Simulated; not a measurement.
Spin polarisation of the 5f7 shell in the americium ion Am+. Start: [Rn] 5f(up 3.5, down 3.5) 7s(up 0.5, down 0.5); electrons of 5f are moved from spin down to spin up, other shells keep equal spins. All-electron calculation, non-relativistic Kohn-Sham, BLYP, spin-polarised, spherical densities, point nucleus. Program: a radial shooting solver on a logarithmic mesh with Libxc functionals.

| moment (Bohr magnetons) | E - E(0) (eV) | e(5f up) (eV) | e(5f down) (eV) | 7s down minus up (eV) | 6p down minus up (eV) |
|---|---|---|---|---|---|
| 0 | 0.000 | -14.669 | -14.669 | 0.000 | 0.000 |
| 1 | -0.142 | -14.943 | -14.374 | 0.035 | 0.305 |
| 2 | -0.569 | -15.198 | -14.060 | 0.070 | 0.609 |
| 3 | -1.280 | -15.431 | -13.728 | 0.105 | 0.913 |
| 4 | -2.272 | -15.642 | -13.377 | 0.140 | 1.215 |
| 5 | -3.544 | -15.830 | -13.008 | 0.175 | 1.514 |
| 6 | -5.093 | -15.993 | -12.621 | 0.210 | 1.811 |
| 7 | -6.915 | -16.131 | -12.216 | 0.246 | 2.105 |

At moment 7 the spin-polarisation energy is -6.915 eV and the 5f exchange splitting 3.915 eV, that is 0.559 eV per Bohr magneton; E = -I m^2/4 would give I = 0.564 eV.

Timing: 8 timed runs behind this needed 0.29 to 0.32 s of wall time each (median 0.31 s), on one thread (processor not recorded).
